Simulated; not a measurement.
`COB(O)C(C)C` and `COB(O)S` differ in one atom or group.

PBE0-D4/def2-TZVP geometries, multiplicity 1. Each molecule was computed in one conformer, which needn't be the lowest.

```
                                      property  `COB(O)C(C)C`
size of the dipole moment (PBE/def2-TZVPP) / D           1.64
             LUMO energy (PBE/def2-TZVPP) / eV           0.08
           HOMO energy (B3LYP/def2-TZVPP) / eV          -7.91
           LUMO energy (B3LYP/def2-TZVPP) / eV           0.58
          HOMO–LUMO gap (PBE0/def2-TZVPP) / eV           9.01
       HOMO–LUMO gap (ωB97M-V/def2-TZVPP) / eV          12.70
```

Question: What does the change do to each property? (Estimate.)

Answer: the program gave:
```
                                      property  `COB(O)S`  shift
size of the dipole moment (PBE/def2-TZVPP) / D       1.35  -0.29
             LUMO energy (PBE/def2-TZVPP) / eV      -0.23  -0.31
           HOMO energy (B3LYP/def2-TZVPP) / eV      -7.29   0.62
           LUMO energy (B3LYP/def2-TZVPP) / eV       0.36  -0.22
          HOMO–LUMO gap (PBE0/def2-TZVPP) / eV       8.23  -0.78
       HOMO–LUMO gap (ωB97M-V/def2-TZVPP) / eV      11.92  -0.78
```

With PBE0 the HOMO rises by 0.55 eV and the LUMO falls by 0.23 eV, so the gap narrows by about 0.78 eV. PBE moves the HOMO by 0.40 eV and ωB97M-V by 0.67 eV. Dipoles are sizes alone; their direction can turn.

B3LYP here is the variant with VWN-RPA as its local correlation; programs differ in this.

Positive LUMOs are unbound, so they and the gaps depend on the basis.

Wall-clock times of runs on species here (10 to 18 atoms): PBE0-D4/def2-TZVPP single point (2 runs), 3.9 to 4.3 s each on 2 threads, plus one NVIDIA H100 GPU for one of the runs; PBE0-D4/def2-TZVP relaxation (2 runs), 52 to 75 s each on one NVIDIA H100 GPU, with 2 threads. The processor was AMD EPYC 7R13 (where recorded). Some hosts and some GPUs were shared with other jobs. The program was a development build.
